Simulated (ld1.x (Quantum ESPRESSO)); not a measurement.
Building the PAW potential for boron (Wu–Cohen, scalar-relativistic).

* Element: boron (B)
* Generator: ld1.x (Quantum ESPRESSO) 7.5
* Type: PAW
* Functional: Wu–Cohen
* Relativity: scalar-relativistic
* Frozen core: [He]
* Valence charge: 3
* Reference configuration: 2s2 2p0.5 (charge +0.5)
* Partial waves: 2s (bound): rcut 1.05, rcutus 1.20 bohr; 2s channel at -0.3 Ry: rcut 1.05, rcutus 1.20 bohr; 2p (bound): rcut 2.75, rcutus 3.45 bohr; 2p channel at 0.3 Ry: rcut 2.75, rcutus 3.45 bohr; 3d channel at 0.1 Ry: rc 2.90 bohr
* Local potential: the d channel
* Core correction: Bessel-smoothed model core, default radius (core density twice the valence density)
* Augmentation charge: BESSEL, radius 0.80 bohr

All-electron outer shells of the reference configuration (Wu–Cohen, scalar-relativistic, ld1.x):

| shell | level (eV) | outermost node (bohr) | outermost maximum (bohr) |
| --- | --- | --- | --- |
| 2s | -14.06 | 0.46 | 1.50 |
| 2p | -8.02 | – | 1.50 |

What the tests gave:

* Cutoffs needed: 18 Ry and 30 Ry (the cutoffs (Ry, on a coarse ladder) from which the occupation-weighted sum of valence levels, in a spherical-Bessel basis at the reference potential, stays within 10 and 1 mRy of its value at 400 Ry)
* Ghost test: no extra level below or beside the all-electron valence levels (s, p, d, f tested) (spherical-Bessel basis up to 400 Ry, 20 bohr box)
* Configuration tests: test run stopped at test 2 of 7 (negative rho)
* Lowest eigenvalue of the overlap operator: 0.09 (p channel)

Generation and tests took about 0.78 s on one core of a shared server CPU.
